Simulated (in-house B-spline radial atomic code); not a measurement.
**Ionising the curium ion Cm⁶⁺ with different functionals**

Computed with an all-electron radial atomic-structure program (B-spline basis): four-component Dirac-Coulomb Hamiltonian, Fermi nucleus of rms radius 5.81532 fm, spin-restricted, spherical fractional occupations for the functionals, and exact exchange of hybrids averaged over the configuration. The ionisation energy is the difference of two self-consistent energies, [Rn] 5f4 → [Xe] 4f14 5d10 5f5 6s2 6p4, without Breit or QED terms; ε is the level of the shell that loses the electron (mean over j). The two configurations differ by more than the removed electron. The electron is taken from both j subshells in proportion to 2j + 1, so the result is a j average, not the step between ground levels.

```csv
method,rung,ΔSCF (eV),-ε(6p) (eV)
B3LYP,global hybrid,114.82,95.74
HSE06,range-separated hybrid,114.69,95.68
wB97X,range-separated hybrid,114.22,98.48
CAM-B3LYP,range-separated hybrid,114.84,97.60
```

Question: Among the functionals, which spreads more, the ΔSCF values or the orbital energies?

Answer: The orbital energies: ΔSCF values span about 0.61 eV and the orbital energies 2.80 eV; here energy differences depend much less on the functional than eigenvalues do.

Question: How do they compare with the NIST value?

Answer: NIST lists 97 eV ± 5 (tabulated theory, ground level to ground level). Errors run from +17.22 to +17.84 eV. The correlated functionals all miss on the same side by more than they spread, so the cause is common to them (Breit-QED terms, spin polarisation, the choice among j levels, multiplet and fine-structure energies, or a listed next ion that isn't the cheapest removal here) and closeness doesn't rank the functionals.

Cost: 4 timed runs behind this took 5.9 to 15 s of wall time each, on one thread (processor not recorded).
